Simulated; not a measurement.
The gradient vanishes at this geometry of InBr3.

```xyz
4

In     0.0000     0.0000     0.0000
Br    -1.9539    -1.4436    -0.2187
Br     0.0327     2.1815    -1.0907
Br     1.9211    -0.7379     1.3094
```
Charge 0, spin multiplicity 1.

Question: A frequency calculation with PBE0/def2-TZVP with def2 ECPs, unrestricted follows. What does it show?

Answer: Minimum. Vibrational wavenumbers (cm⁻¹): 61, 61, 79, 212, 285, 285. No other multiplicity that converged ends lower. At this point <S²> = 0.00. Spin–orbit coupling is left out, which matters for heavy atoms.
